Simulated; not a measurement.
Program: an electronic-structure code. Geometries: PBE0-D4/def2-TZVP. ΔE: electronic, gas phase. CBS: MP2 limit from def2 TZ/QZ plus the TZ coupled-cluster correction, frozen cores. This one scheme is used for every species. DFT in def2-TZVPP. Triplets are unrestricted, without spin–orbit coupling. One conformer a species, not always the lowest.

`BN([SiH](C)C)[SiH](C)C` → `BN([SiH2]C)[SiH](C)C` + `[CH2]` (triplet)  (formal loss of a carbene)

`BN([SiH](C)C)[SiH](C)C`:

```xyz
24

B    -2.015    0.755    0.630
N    -0.901    0.162    0.010
Si   -0.716   -1.576    0.272
C    -0.032   -1.886    1.980
C     0.395   -2.327   -1.027
Si    0.298    1.107   -0.866
C     1.919    1.075    0.066
C    -0.262    2.861   -1.136
H    -2.217    1.934    0.553
H    -2.778    0.067    1.255
H    -2.065   -2.191    0.158
H    -0.690   -1.459    2.741
H     0.957   -1.434    2.096
H     0.059   -2.958    2.175
H     1.413   -1.929   -0.996
H     0.002   -2.164   -2.033
H     0.457   -3.406   -0.860
H     0.502    0.459   -2.193
H     1.805    1.541    1.048
H     2.688    1.625   -0.483
H     2.285    0.057    0.218
H     0.481    3.376   -1.753
H    -1.221    2.903   -1.656
H    -0.362    3.408   -0.197
```

`BN([SiH2]C)[SiH](C)C`:

Cartesian coordinates in Å:
```
B -0.492 1.806 -1.355
N -0.031 0.705 -0.611
Si 0.036 -0.840 -1.444
C -1.662 -1.577 -1.646
Si 0.421 0.851 1.085
C 2.261 0.616 1.283
C -0.518 -0.413 2.090
H -0.789 1.654 -2.512
H -0.592 2.889 -0.849
H 0.690 -0.659 -2.764
H 0.884 -1.750 -0.622
H -2.300 -0.911 -2.232
H -1.608 -2.539 -2.162
H -2.134 -1.736 -0.674
H 0.036 2.222 1.511
H 2.571 -0.379 0.952
H 2.812 1.356 0.698
H 2.552 0.727 2.331
H -1.597 -0.276 1.984
H -0.270 -0.315 3.151
H -0.269 -1.433 1.785
```

`[CH2]` (triplet):

Cartesian coordinates in Å:
```
C -0.268 -0.015 -0.062
H 0.365 -0.153 -0.925
H -0.096 0.168 0.987
```

Question: Is it downhill or uphill in electronic energy at CCSD(T)/CBS, and by how much? (Estimate.)

Answer: The calculation gave: Uphill: ΔE = +479.9 kJ/mol.

Question: What do these levels give: LDA (SPW92), B97M-V, ωB97M-V, PBE, r2SCAN, r2SCAN0? (Estimate.)

Answer: The calculation gave: LDA (SPW92) 552.9, B97M-V 482.0, ωB97M-V 483.7, PBE 475.4, r2SCAN 456.2, r2SCAN0 451.4 kJ/mol.

Largest T1 diagnostic among the species: 0.011.

From PBE to PBE0 (25 % exact exchange), in def2-TZVPP and without D4, ΔE moves by −7.1 kJ/mol. At CCSD(T), def2-SVP lies −29.6 kJ/mol from the extrapolated value and def2-TZVPP −12.3 kJ/mol. In def2-TZVPP, CCSD(T) changes the Hartree–Fock value by +147.8 kJ/mol (the triples alone add +12.6 kJ/mol) and MP2 changes it by +162.6 kJ/mol.

Wall times of runs on species here (3 to 24 atoms): PBE0-D4/def2-TZVP vibrational analysis, 1.9 s on 2 threads; PBE0-D4/def2-TZVPP single point (3 runs), 0.5 to 9 s each on 2 to 4 threads, plus one NVIDIA H100 GPU for 2 of the runs; CCSD(T)/def2-SVP single point (3 runs), 0.46 to 8 s each on 2 to 4 threads, plus one NVIDIA H100 GPU for 2 of the runs; wB97M-V/def2-TZVPP single point (3 runs), 1.6 to 11 s each on 2 to 4 threads, plus one NVIDIA H100 GPU for 2 of the runs; CCSD(T)/def2-TZVPP single point (3 runs), 1 to 56 s each on 2 to 4 threads, plus one NVIDIA H100 GPU for 2 of the runs; PBE0-D4/def2-TZVP relaxation (3 runs), 2.4 to 52 s each on 2 to 4 threads, plus one NVIDIA H100 GPU for 2 of the runs. The processor was AMD EPYC 7R13. The hosts and some GPUs were shared, so the times are rough. The program was a development build.
